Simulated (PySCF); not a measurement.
Species: bromofluoroform, CBrF3.
Geometry (GFN2-xTB, Å), atoms numbered from 1 in this order:
```
atom  x, y, z in Å
F1    -0.5819   -0.6078   -1.0747
C2    -0.1146    0.0051   -0.0046
F3    -0.6010   -0.5825    1.0710
F4    -0.5170    1.2607   -0.0230
Br5    1.8231   -0.0726    0.0141
```

The closed-shell ground state was solved at several levels (PySCF, density fitting, gas phase). Relativistic effects, spin–orbit coupling among them, are left out although an element past zinc is present.

| level | basis functions | total energy (Eh) | HOMO (eV) | LUMO (eV) | gap (eV) | dipole (D) |
| --- | --- | --- | --- | --- | --- | --- |
| B3LYP/pcJ-1 (pcSseg-1 on Br) | 149 | -2911.5427 | -8.88 | -1.16 | 7.72 | 0.43 |
| wB97X-D/def2-SVPD | 130 | -2911.2031 | -11.17 | 0.56 | 11.73 | 0.44 |
| PBE0/pcSseg-1 | 109 | -2910.8669 | -9.21 | -0.89 | 8.32 | 0.36 |

(1) Estimate the row for PBE0/def2-SVPD, a basis of 130 functions; the other rows only guide the guess.

(2) Over all these levels, which gives the widest orbital gap and which the narrowest?

(3) How far do the dipole and the HOMO energy spread over the levels?

## Answers

(1) Total energy -2910.6224 Eh, HOMO -9.25 eV, LUMO -1.20 eV, gap 8.05 eV, dipole 0.42 D.

(2) wB97X-D/def2-SVPD (range-separated hybrid) has the widest, 11.73 eV, and B3LYP/pcJ-1 (pcSseg-1 on Br) (global hybrid, 20 % exact exchange) the narrowest, 7.72 eV. Functional and basis both differ between the two, so the spread mixes both effects.

(3) The dipole runs from 0.36 to 0.44 D (mean 0.41 D) and the HOMO from -11.17 to -8.88 eV.

Note: wB97X-D ran without an empirical dispersion term, which enters the total energy and its gradient alone.

Cost: 4 timed runs behind this (inputs of 5 atoms) took 7.3 to 10 s of wall time each, on one thread of Arm Neoverse V1 (where recorded). Among them: PBE0/pcSseg-1 NMR shielding, 7.3 s; TDDFT wB97X-D/def2-SVPD, 7.7 s; TDDFT PBE0/def2-SVPD, 10 s. Each time covers all that its run computed. Some hosts were shared, so the times are rough.
